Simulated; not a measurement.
Consider the ligand exchange at a Ga–Se bond: `[CH3][Al]([OH])[Se][GaH2]` + H–F → `[F][GaH2]` + `[CH3][Al]([OH])[SeH]`.

Computed with an electronic-structure code on PBE0-D4/def2-TZVP structures; ΔE is electronic, products minus reactants. CBS: MP2 limit from def2 TZ/QZ plus the TZ coupled-cluster correction, frozen cores. This one scheme is used for every species. DFT in def2-TZVPP. B3LYP here is the variant with VWN-RPA as its local correlation; programs differ in this. HSE06 is defined as in plane-wave codes. For Ga, Se outer-core shells are correlated without core-valence functions, which leaves a few kJ/mol of doubt a bond. Scalar relativity is left out up to krypton. One conformer a species, not always the lowest. Close contacts that the SMILES don't draw, and that count in the energies: Ga···O 2.10 Å in `[CH3][Al]([OH])[Se][GaH2]`.

```tsv
level	ΔE (kcal/mol)	difference from CCSD(T)/CBS
BLYP-D4	7.4	-7.2
r2SCAN-D4	12.2	-2.4
PBE0-D4	14.5	-0.1
B3LYP-D4	9.9	-4.7
ωB97M-V	12.1	-2.5
BLYP	3.4	-11.2
PBE0	12.7	-1.9
HSE06	12.8	-1.8
RPA@PBE/def2-TZVPP	12.2	-2.4
HF/def2-SVP	8.7	-5.9
CCSD/def2-SVP	11.1	-3.5
CCSD(T)/def2-SVP	11.9	-2.7
SCS-MP2/def2-TZVPP	12.3	-2.3
CCSD/def2-TZVPP	12.8	-1.8
CCSD(T)/def2-TZVPP	13.8	-0.8
MP2/CBS(def2)	16.0	1.4
CCSD(T)/CBS	14.6	0
```

Largest T1 diagnostic among the species: 0.014.

In def2-TZVPP, CCSD(T) changes the Hartree–Fock value by +6.3 kcal/mol (the triples alone add +1.0 kcal/mol) and MP2 changes it by +7.7 kcal/mol. From BLYP to BHLYP (50 % exact exchange), in def2-TZVPP and without D4, ΔE moves by +5.5 kcal/mol.

CCSD(T)/CBS has its own doubt, a few kJ/mol and more with outer-core shells, so smaller differences from it don't rank the levels.

Wall-clock times of runs on species here (2 to 11 atoms): BLYP-D4/def2-TZVPP single point (4 runs), 0.15 to 7 s each on 2 to 4 threads, plus one NVIDIA H100 GPU for one of the runs; PBE0-D4/def2-TZVP vibrational analysis (4 runs), 1.2 s to 3.2 min each on 2 to 4 threads, plus one NVIDIA H100 GPU for one of the runs. The processor was AMD EPYC 7R13 (where recorded). Some hosts and some GPUs were shared, so the times are rough. The program was a development build.
